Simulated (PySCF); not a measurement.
Calculation: PBE-D3(BJ)/def2-TZVP // B3LYP-D3(BJ)/def2-TZVP run with PySCF. All species are isolated molecules in the gas phase. One relaxed conformer stands for a flexible species; it need not be the lowest. Delta-SCF ions had no search for a lower state. Excitations are Tamm–Dancoff values on a coarser integration grid. The basis has no diffuse functions, so Rydberg states are missing or too high.

Reference species (SMILES): `BBCN` (neutral, multiplicity 1).

| Item | Value |
|---|---|
| HOMO–LUMO gap | 2.56 eV |
| T1 excitation (TDA) | 2.43 eV |
| HOMO | -5.21 eV |
| vertical ionisation energy (Delta-SCF) | 8.62 eV |

After one change: the HOMO–LUMO gap increases by 1.57 eV; the T1 excitation (TDA) rises by 1.23 eV; the HOMO decreases by 0.88 eV; the vertical ionisation energy (Delta-SCF) rises by 0.74 eV.

Q: Name the change that produced these shifts. The new species is one of these.
A. `BCNB`
B. `BC(B)N`
C. `CBBN` (C–B–B–N torsion 93°)
D. `BCBN`

A: C, `CBBN` (C–B–B–N torsion 93°)
